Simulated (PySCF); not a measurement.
C2H5O, charge -1, singlet, at a GFN2-xTB geometry (a state made from the parent by changing its charge) (in this run its highest filled SCF level lies above zero, so its values depend strongly on the basis, on diffuse functions most of all); CAMB3LYP/6-31G in PySCF.

This input is right and runs as meant.

PySCF was given this input:
```python
from pyscf import gto, scf, dft

mol = gto.M(
    atom='''
C     1.17941762   -0.15150430    0.23692887
C    -0.38798160   -0.31162093    0.14556644
O    -1.01954344    0.61424756   -0.50364590
H     1.62955271   -0.97426340    0.80034878
H     1.60324713   -0.13322841   -0.76697546
H     1.42171481    0.79097233    0.72766222
H    -0.71644446   -0.43561282    1.25272584
H    -0.53033881   -1.38309681   -0.27956602
''',
    basis='6-31g',
    charge=-1,
    verbose=4,
)

mf = dft.RKS(mol)
mf.xc = 'camb3lyp'
mf.kernel()
mf.analyze()
```

It converges to -154.26893 Eh.

Edit:
```diff
     basis='6-31g',
-    charge=-1,
+    charge=0,
 )
```

Predict the outcome of the edited job.

The charge was typed as 0. The program stops before any SCF cycle: `RuntimeError: Electron number 25 and spin 0 are not consistent`.

Edit:
```diff
 mf.xc = 'camb3lyp'
+mf.max_cycles = 200
+mf.conv_tol = 1e-2
 mf.kernel()
```

Predict the outcome of the edited job.

mf.max_cycles is no attribute (max_cycle is), and conv_tol is loose. The run ends without an error, but with the wrong result: -154.26797 Eh against -154.26893 Eh for the correct input (0.606 kcal/mol).

Edit:
```diff
-H    -0.71644446   -0.43561282    1.25272584
```

What happens when this is run?

The line of atom 7 (H) was lost. The program stops before any SCF cycle: `RuntimeError: Electron number 25 and spin 0 are not consistent`.

Edit:
```diff
+C    -0.38798160   -0.31162093    0.14556644
```

What does the program do after this edit?

The line of atom 2 was pasted twice. The program stops before any SCF cycle: `RuntimeError: Ill geometry`.
